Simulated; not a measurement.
Reaction (redistribution): `C[N]([GeH3])[SiH2]F` + `[SiH3]CC[SiH3]` → `F[SiH2]CC[SiH3]` + `C[N]([SiH3])[GeH3]`

Computed with an electronic-structure code on PBE0-D4/def2-TZVP structures; ΔE is electronic, products minus reactants. CCSD(T)/CBS adds triple-zeta CCSD(T) − MP2 to the extrapolated MP2 energy (def2 sets, frozen cores). DFT in def2-TZVPP. B3LYP here is the variant with VWN-RPA as its local correlation; programs differ in this. For Ge outer-core shells are correlated without core-valence functions, which leaves a few kJ/mol of doubt a bond. Scalar relativity is left out up to krypton. One conformer a species, not always the lowest.

`C[N]([GeH3])[SiH2]F`:

Z-matrix (Å, degrees):
```
C
N 1 1.459
H 1 1.094 2 110.5
H 1 1.096 2 111.1 3 -118.8
H 1 1.096 2 112.4 3 120.2
Ge 2 1.849 1 115.2 3 171.7
Si 2 1.698 1 120.4 3 -17.9
H 6 1.532 2 107.8 1 -179.4
H 6 1.540 2 107.6 1 -58.7
H 6 1.541 2 109.6 1 59.6
F 7 1.605 2 113.6 1 -78.9
H 7 1.483 2 109.1 1 38.1
H 7 1.480 2 108.8 1 163.0
```

`[SiH3]CC[SiH3]`:

```xyz
14

Si    0.567   -2.125   -0.630
C     0.295   -0.581    0.405
C    -0.302    0.578   -0.403
Si   -0.563    2.126    0.629
H     1.498   -1.824   -1.753
H     1.144   -3.230    0.184
H    -0.726   -2.583   -1.208
H     1.254   -0.288    0.847
H    -0.357   -0.839    1.247
H    -1.264    0.287   -0.840
H     0.346    0.832   -1.249
H     0.736    2.581    1.196
H    -1.487    1.833    1.759
H    -1.141    3.231   -0.185
```

`F[SiH2]CC[SiH3]`:

```xyz
14

F    -2.048   -1.087    1.332
Si   -1.641   -0.977   -0.217
C     0.215   -1.055   -0.360
C     0.999   -0.070    0.518
Si    0.827    1.749    0.068
H    -2.265   -2.122   -0.930
H    -2.201    0.299   -0.728
H     0.461   -0.913   -1.420
H     0.508   -2.085   -0.125
H     0.713   -0.186    1.569
H     2.068   -0.303    0.474
H     1.117    1.942   -1.380
H     1.792    2.553    0.863
H    -0.545    2.255    0.338
```

`C[N]([SiH3])[GeH3]`:

Z-matrix (Å, degrees):
```
C
N 1 1.456
H 1 1.095 2 111.1
H 1 1.095 2 110.6 3 118.4
H 1 1.098 2 113.0 3 -121.1
Si 2 1.718 1 118.3 3 -148.3
Ge 2 1.840 1 115.9 3 44.9
H 6 1.494 2 113.7 1 -66.9
H 6 1.485 2 108.2 1 172.7
H 6 1.490 2 109.4 1 52.2
H 7 1.533 2 108.0 1 -174.5
H 7 1.544 2 110.7 1 64.5
H 7 1.541 2 107.4 1 -53.8
```

Problem. Is it downhill or uphill in electronic energy at CCSD(T)/CBS, and by how much? (Best estimate.)

Solution. The program gave: Uphill: ΔE = +6.4 kcal/mol.

Problem. What do these levels give: PBE-D4, PBE0-D4, PBE, PBE0, B3LYP, HF/def2-TZVPP, MP2/def2-TZVPP, CCSD(T)/def2-TZVPP, HF/def2-QZVPP, HF/CBS(def2), MP2/CBS(def2), CCSD/CBS(def2)? (An estimate is asked.)

Solution. The program gave: PBE-D4 6.3, PBE0-D4 6.2, PBE 6.7, PBE0 6.5, B3LYP 6.6, HF/def2-TZVPP 6.1, MP2/def2-TZVPP 6.6, CCSD(T)/def2-TZVPP 6.6, HF/def2-QZVPP 6.2, HF/CBS(def2) 6.2, MP2/CBS(def2) 6.4, CCSD/CBS(def2) 6.3 kcal/mol.

Largest T1 diagnostic among the species: 0.012.

Wall times of runs on species here (13 to 14 atoms): PBE-D4/def2-TZVPP single point (4 runs), 1.3 to 18 s each on 2 to 4 threads, plus one NVIDIA H100 GPU for one of the runs; PBE0-D4/def2-TZVPP single point (4 runs), 1.6 to 20 s each on 2 to 4 threads, plus one NVIDIA H100 GPU for one of the runs; MP2/def2-QZVPP single point (4 runs), 12 to 84 s each on 2 to 4 threads, plus one NVIDIA H100 GPU for one of the runs; PBE0-D4/def2-TZVP relaxation (4 runs), 16 s to 3 min each on 2 to 4 threads, plus one NVIDIA H100 GPU for one of the runs; PBE0-D4/def2-TZVP vibrational analysis (3 runs), 87 s to 9.5 min each on 2 to 4 threads, plus one NVIDIA H100 GPU for one of the runs; CCSD(T)/def2-TZVPP single point (4 runs), 12 s to 8.2 min each on 2 to 4 threads, plus one NVIDIA H100 GPU for one of the runs. They ran on various AMD EPYC processors (where recorded). Some hosts and some GPUs were shared, and the program was a development build.
